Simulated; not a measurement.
Series BH2X: r2SCAN-D4/def2-TZVP single points on relaxed structures, gas phase. Binding counts from free atoms in the multiplicity of their measured ground term, without zero-point energy. The structures are stationary points that may keep the symmetry of their start. Remarks come from the PBE and PBE0 runs and from stability tests at other levels; not every state was tested. HOMO above LUMO (over both spins in singlets and doublets, within one spin in higher multiplets; at PBE or PBE0), or a gap under 0.15 eV within one spin, warns that the state may not be the lowest or that an electron is smeared out.

| species | atoms | state | geometry | HOMO (eV) | LUMO (eV) | gap (eV) | vertical IE (eV) | vertical triplet (eV) | binding per atom (eV) | point group (within 0.1 Å) | remarks |
| --- | --- | --- | --- | --- | --- | --- | --- | --- | --- | --- | --- |
| BH2(OMe) (CH5BO) | 8 | singlet | PBE0-D4/def2-TZVP | -7.42 | -0.92 | 6.50 | 10.95 | 5.52 | 3.90 | – | – |
| BH2(CH2SiH3) (CH7BSi) | 10 | singlet | PBE0-D4/def2-TZVP | -8.01 | -1.96 | 6.04 | 10.99 | 5.04 | 3.49 | Cs | gap within one spin near zero at PBE or PBE0 (+1 doublet), HOMO above LUMO (+1 doublet), gap within one spin near zero at PBE or PBE0 (triplet) |
| BH2Et (C2H7B) | 10 | singlet | PBE-D4/def2-TZVP | -7.69 | -1.83 | 5.87 | 10.95 | 4.87 | 3.82 | Cs | gap within one spin near zero at PBE or PBE0 (+1 doublet), HOMO above LUMO (+1 doublet), gap within one spin near zero at PBE or PBE0 (triplet), HOMO above LUMO (triplet) |
| BH2(OEt) (C2H7BO) | 11 | singlet | r2SCAN-D4/def2-SVP | -7.33 | -0.91 | 6.42 | 10.61 | 5.46 | 4.01 | – | – |
| BH2(NMe2) (C2H8BN) | 12 | singlet | PBE-D4/def2-SVP | -6.39 | -0.46 | 5.93 | 9.39 | 4.93 | 3.89 | – | gap within one spin near zero at PBE or PBE0 (triplet) |
| BH2(iPr) (C3H9B) | 13 | singlet | r2SCAN-D4/def2-SVP | -7.25 | -1.73 | 5.52 | 10.27 | 4.68 | 3.93 | Cs | gap within one spin near zero at PBE or PBE0 (triplet), HOMO above LUMO (triplet) |

Question: Estimate the rows for BH2(vinyl) (C2H5B) (singlet, r2SCAN-D4/def2-TZVP geometry); BH2(nPr) (C3H9B) (singlet, PBE-D4/def2-SVP geometry).

Answer: 
| species | atoms | state | geometry | HOMO (eV) | LUMO (eV) | gap (eV) | vertical IE (eV) | vertical triplet (eV) | binding per atom (eV) | point group (within 0.1 Å) | remarks |
| --- | --- | --- | --- | --- | --- | --- | --- | --- | --- | --- | --- |
| BH2(vinyl) (C2H5B) | 8 | singlet | r2SCAN-D4/def2-TZVP | -7.63 | -2.82 | 4.81 | 10.85 | 3.38 | 4.02 | Cs | gap within one spin near zero at PBE or PBE0 (+1 doublet) |
| BH2(nPr) (C3H9B) | 13 | singlet | PBE-D4/def2-SVP | -7.63 | -1.91 | 5.72 | 10.61 | 4.71 | 3.92 | – | gap within one spin near zero at PBE or PBE0 (+1 doublet), gap within one spin near zero at PBE or PBE0 (triplet) |

The gap (eV) runs from 4.81 (BH2(vinyl)) to 6.50 (BH2(OMe)). The vertical IE (eV) runs from 9.39 (BH2(NMe2)) to 10.99 (BH2(CH2SiH3)). The vertical triplet (eV) runs from 3.38 (BH2(vinyl)) to 5.52 (BH2(OMe)).

Wall time of the runs, where recorded: PBE0-D4/def2-TZVP single point (8 runs, 8 to 13 atoms), 0.7 to 4.8 s each on 2 to 4 threads; PBE0-D4/def2-TZVP relaxation (2 runs, 8 to 10 atoms), 2.8 to 2.9 s each on 4 threads; r2SCAN-D4/def2-TZVP single point (24 runs, 8 to 13 atoms), 1 to 10 s each on 2 to 4 threads; PBE-D4/def2-TZVP relaxation (10 atoms), 3.7 s on 4 threads; r2SCAN-D4/def2-TZVP relaxation (8 atoms), 3.8 s on 4 threads; PBE-D4/def2-SVP relaxation (2 runs, 12 to 13 atoms), 4.4 to 15 s each on 4 threads; r2SCAN-D4/def2-SVP relaxation (2 runs, 11 to 13 atoms), 12 to 24 s each on 2 to 4 threads. They ran on various AMD EPYC, Arm Neoverse and Intel Xeon processors. Launch command of the longest: `dft run in.yaml --threads 2 --pin off --events-out ev --progress --plain --max-ram 32768MiB --backend cpu`. Each time covers all that its run computed. The hosts were shared, and the program was a development build.
